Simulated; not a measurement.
Values are calculated unless marked as measured or tabulated.
Mg II, configuration [Ne] 3s1 (the NIST ground configuration). Level of theory: Dirac Kohn-Sham, PBE, spin-unpolarised, spherical densities, point nucleus; speed of light set to 13703.6 atomic units (100 times the physical value, a model run) (a radial shooting solver on a logarithmic mesh with Libxc functionals).

Radial electron density D(r) = 4 pi r^2 rho(r):

```
   r/bohr * D(r) (the largest magnitude, 13.2, reaches the edge; | marks zero)
 0.006798 | *
 0.008711 |   *
  0.01107 |    *
  0.01419 |       *
  0.01819 |           *
  0.02312 |                 *
  0.02963 |                        *
  0.03766 |                                *
  0.04826 |                                         *
  0.06185 |                                                 *
  0.07862 |                                                      *
   0.1007 |                                                      *
   0.1281 |                                                *
   0.1641 |                                      *
   0.2103 |                               *
   0.2674 |                               *
   0.3426 |                                     *
   0.4356 |                                            *
   0.5582 |                                            *
   0.7153 |                                   *
   0.9093 |                      *
    1.165 |          *
    1.481 |    *
    1.898 | *
    2.432 | *
    3.092 |*
    3.963 |*
    5.037 *
    6.455 *
    8.272 *
```

D(r) has 2 maxima, at r = 0.0872, 0.499 bohr, and minima at 0.239 bohr, inside which lie 2.20 electrons.

Run time: the run behind this took 0.08 s (wall time) on one thread (processor not recorded).
